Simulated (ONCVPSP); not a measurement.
Building the ONCV potential for vanadium (V) (Wu-Cohen, scalar-relativistic).

* Element: vanadium (V)
* Generator: ONCVPSP 4.0.1
* Type: optimised norm-conserving Vanderbilt (ONCV)
* Functional: Wu-Cohen
* Relativity: scalar-relativistic
* Frozen core: [Ne]
* Valence charge: 13
* Reference configuration: 3s2 3p6 3d3 4s1.5 4p0.5
* Partial waves: 3s+4s: rc 1.65 bohr, ncon 4, nbas 8, qcut 6.9 1/bohr, 2 projectors; 3p+4p: rc 0.40 bohr, ncon 3, nbas 6, qcut 39.5 1/bohr, 3 projectors, debl 3.6 Ha; 3d: rc 1.60 bohr, ncon 4, nbas 9, qcut 11.1 1/bohr, 2 projectors, debl 0.9 Ha
* Local potential: polynomial inside 0.30 bohr (lpopt 4, dvloc0 0 Ha)
* Core correction: none

All-electron outer shells of the reference configuration (Wu-Cohen, scalar-relativistic, ld1.x):

```tsv
shell	level (eV)	outermost node (bohr)	outermost maximum (bohr)
2s	-602.95	0.09	0.26
2p	-503.87	–	0.21
3s	-70.78	0.38	0.82
3p	-44.70	0.35	0.84
3d	-5.87	–	0.90
4s	-5.16	1.17	2.72
4p	-1.77	1.30	3.59
```

Problem. Does this generation succeed?

Solution. No. ONCVPSP 4.0.1 stopped with "ERROR pspot: first pseudo wave function has node, program will stop": the optimised pseudo-wave of the first projector has a node, so the radial equation cannot be inverted for a potential. It happened in the p channel.

Cost: the ONCVPSP run behind this lasted 0.48 s of wall time on one thread (processor not recorded).
